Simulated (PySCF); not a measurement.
# A survey of 33S NMR shifts

All values are calculated (PySCF): shielding tensors at PBE0/pcSseg-1 (GIAO), GFN2-xTB structure. No relativistic terms, gas phase, a single conformation, fast rotation and ring inversion assumed for equivalent nuclei.

Shieldings were converted by a linear fit to measured shifts: 33S (scatter 33.3 ppm rms vs sulfate, solution or neat liquid). A few per cent of atoms miss by over 2 rms, more outside the fitted compound classes.

**Question.** Give the 33S shifts of `CSc1ccccc1O[SiH3]`, `CC(C)(C)S(=O)(=O)Cl`.

**Answer.** 
| compound | environment | δ (ppm) |
| --- | --- | --- |
| CSc1ccccc1O[SiH3] | sulfide sulfur | -316 |
| CC(C)(C)S(=O)(=O)Cl | sulfonyl sulfur | 52 |

**Question.** Order these by 33S shift, lowest first.
A. CC(C)(C)S(=O)(=O)Cl
B. CSc1ccnc(C)p1
C. C#CC1=C([S@@](C)=O)C[SiH2]C1
D. COC1=C[C@@H]2C(S[SiH3])=C[C@H]12
E. C#C[C@@H]1C=C(SC)CO[SiH2]1

**Answer.** D (-412 ppm, sulfur bonded to C, Si), E (-292 ppm, sulfide sulfur), B (-229 ppm, sulfide sulfur), C (-11 ppm, sulfoxide sulfur), A (52 ppm, sulfonyl sulfur).

Time and hardware: 7 timed runs behind this (PBE0/pcSseg-1 NMR shielding; inputs of 17 to 20 atoms) took 37 s to 2.3 min of wall time each (median 75 s), on one thread of various Arm Neoverse and Intel Xeon processors (where recorded). Some hosts were shared, so the times are rough.
